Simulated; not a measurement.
Coupled-cluster diagnostics for MoCp2(C2H4) (C₁₂H₁₄Mo).

Geometry of the singlet (PBE-D4/def2-SVP):

```
atom   x (Å)   y (Å)   z (Å)
 Mo1   0.015   0.007   0.037
  C2  -0.351   1.313   1.833
  C3  -1.578   0.595   1.560
  C4  -2.046   1.072   0.297
  C5  -1.120   2.044  -0.211
  C6  -0.053   2.193   0.722
  H7   0.222   1.252   2.763
  H8  -2.109  -0.085   2.236
  H9  -2.963   0.744  -0.203
 H10  -1.211   2.582  -1.160
 H11   0.777   2.905   0.650
 C12   1.872  -1.168  -0.750
 C13   0.986  -2.119  -0.141
 C14   0.816  -1.775   1.232
 C15   1.638  -0.607   1.468
 C16   2.278  -0.211   0.230
 H17   2.185  -1.172  -1.799
 H18   0.512  -2.968  -0.645
 H19   0.250  -2.344   1.979
 H20   1.807  -0.138   2.442
 H21   3.018   0.585   0.094
 C22  -1.193  -0.908  -1.634
 C23  -0.305   0.088  -2.194
 H24  -0.990  -1.973  -1.829
 H25  -2.274  -0.707  -1.600
 H26  -0.732   1.032  -2.568
 H27   0.549  -0.237  -2.809
```

In the def2 sets Mo takes a core potential; there is no spin–orbit coupling. Correlated methods freeze 12 core orbitals; core or outer-core shells of Mo are correlated, in sets that lack core-valence functions.

(1) Estimate the CCSD(T) correlation energy, the shares of MP2 and (T), T1 and the reference's ⟨S²⟩ for: charge 0, singlet, own geometry in def2-SVP; and the rough time on 2 threads of AMD EPYC 7R13 on a shared host and a share (18 GiB) of an NVIDIA H100 80GB HBM3.

## Answers

(1) 
| state | basis | correlation (eV) | MP2 share (%) | (T) share (%) | T1 | ⟨S²⟩ (pure) | wall time |
| --- | --- | --- | --- | --- | --- | --- | --- |
| charge 0, singlet, own geometry | def2-SVP | -60.585 | 95.3 | 5.0 | 0.019 | 0.00 (0.00) | 17 s |
Customary marks for T1 are 0.02 (closed shells), 0.045 (open shells) and about 0.05 (3d metals). T1 stays under 0.02 throughout.
